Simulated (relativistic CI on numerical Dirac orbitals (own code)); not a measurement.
# Slater and spin-orbit integrals, Og⁶⁶⁺

Calculated at this level of theory: Dirac-Coulomb-Breit CI, separate exchange-only KLI orbitals for each configuration, a model potential for QED, unscaled Slater integrals (own radial code, finite nucleus).

Slater integrals F^k, G^k are unscaled and averaged over j, outside the closed core [Ar] 3d10 4p6 4d10; ζ comes from projecting the Hamiltonian with its Breit term on Σ l·s of the shell.

- 4s2 4f6: F^2(4f,4f) = 506180, F^4(4f,4f) = 332850, F^6(4f,4f) = 244400, ζ(4f) = 131180 cm⁻¹; <r>(4f) = 0.2114, <r^2>(4f) = 0.05058 (bohr units).
- 4s2 4f5 5s: F^2(4f,4f) = 508360, F^4(4f,4f) = 334360, F^6(4f,4f) = 245540, ζ(4f) = 132540, G^3(4f,5s) = 74788 cm⁻¹; <r>(4f) = 0.2106, <r^2>(4f) = 0.0502, <r>(5s) = 0.3572, <r^2>(5s) = 0.143 (bohr units).
- 4s2 4f4 5s2: F^2(4f,4f) = 510650, F^4(4f,4f) = 335950, F^6(4f,4f) = 246730, ζ(4f) = 133910 cm⁻¹; <r>(4f) = 0.2098, <r^2>(4f) = 0.0498 (bohr units).

Averages of the first 7 configurations, taken without configuration mixing, which lowers the lowest level and can move excited configurations by several eV; other configurations of the list can lie among them:

| Configuration | Parity | States | Average energy above the lowest level (eV) |
| --- | --- | --- | --- |
| 4s2 4f6 | even | 3003 | 213.7 |
| 4s2 4f5 5s | odd | 4004 | 920.0 |
| 4s2 4f4 5s2 | even | 1001 | 1646.4 |
| 4s 4f7 | odd | 6864 | 2724.5 |
| 4s2 4f5 6s | odd | 4004 | 2318.2 |
| 4f8 | even | 3003 | 5241.3 |
| 4f6 5s2 | even | 3003 | 6681.6 |

Time and hardware: the calculation behind this took 1.7 s on one thread (processor not recorded).
